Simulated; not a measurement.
Results of a calculation; reference values are marked as such.
Kinetic energies: the exact non-interacting value of the Kohn-Sham orbitals and orbital-free approximations, as 100 (|E| - |E exact|)/|E exact|, negative where the magnitude is too small. Species: Ca [Ar] 4s2; S+ [Ne] 3s2 3p3; Rg [Rn] 5f14 6d10 7s1; At2+ [Hg] 6p3; Ba [Xe] 6s2. Code: a radial shooting solver on a logarithmic mesh with Libxc functionals. Model: non-relativistic Kohn-Sham, PBE, spin-polarised, spherical densities, point nucleus. Every spin shell is full or empty, so the densities are truly spherical. Functionals are evaluated on that one density, not self-consistently.

functional            Ca       S+       Rg     At2+       Ba
exact (hartree)  676.672  397.089  40074.9  21265.0  7883.04
Thomas-Fermi       -6.94    -7.26    -4.14    -4.51    -5.15
TF + vW           +49.72   +53.57   +27.55   +30.17   +34.90
TF + vW/9          -0.65    -0.50    -0.62    -0.66    -0.70
LC94               +0.08    +0.19    +0.04    +0.04    +0.04
APBEK              +0.20    +0.32    +0.05    +0.06    +0.08
revAPBEK           +0.51    +0.68    +0.17    +0.19    +0.25
Perdew 92          -0.64    -0.49    -0.61    -0.65    -0.69
Thakkar            -0.21    -0.02    -0.86    -0.78    -0.64
Pearson            -1.41    -1.53    -0.74    -0.81    -0.92
PG1               +22.42   +24.87   +10.94   +12.13   +14.37

Cost: 5 timed runs behind this took 0.14 to 0.4 s of wall time each (median 0.28 s), on one thread (processor not recorded).
